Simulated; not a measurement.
H, configuration 2s1 (not the ground configuration). Method: non-relativistic Kohn-Sham, revPBE, spin-polarised, spherical densities, point nucleus; open shells are filled with parallel spins first; computed with a radial shooting solver on a logarithmic mesh with Libxc functionals.

Normalised radial functions P(r) = r R(r), r in bohr:

r,2s up
0.06051,0.0426
0.06661,0.0466
0.07332,0.0509
0.0807,0.0556
0.08813,0.0602
0.09701,0.0657
0.1068,0.0715
0.1166,0.0772
0.1284,0.0839
0.1413,0.0910
0.1555,0.0986
0.1698,0.1060
0.1869,0.1144
0.2058,0.1232
0.2247,0.1316
0.2473,0.1411
0.2723,0.1508
0.2997,0.1606
0.3273,0.1696
0.3602,0.1792
0.3965,0.1885
0.433,0.1965
0.4767,0.2044
0.5247,0.2111
0.5775,0.2163
0.6307,0.2193
0.6942,0.2203
0.7642,0.2185
0.8345,0.2140
0.9185,0.2056
1.011,0.1929
1.113,0.1756
1.215,0.1554
1.338,0.1283
1.473,0.0956
1.608,0.0608
1.77,0.0179
1.948,-0.0297
2.145,-0.0815
2.342,-0.1316
2.578,-0.1888
2.838,-0.2488
3.099,-0.3042
3.411,-0.3583
3.755,-0.4037
4.133,-0.4393
4.513,-0.4609
4.968,-0.4692
5.469,-0.4582
5.972,-0.4306
6.573,-0.3853
7.236,-0.3307
7.965,-0.2732
8.697,-0.2222
9.574,-0.1714
10.54,-0.1271
11.51,-0.0928
12.67,-0.0626
13.94,-0.0396
15.35,-0.0235
16.76,-0.0136
18.45,-0.0070

2s up: eigenvalue -2.265 eV, 1 radial node at r = 1.84 bohr, <r> = 5.55 bohr, 90 % of the charge inside 8.32 bohr.

Time and hardware: the calculation behind this took 0.06 s (wall time) on one thread (processor not recorded).
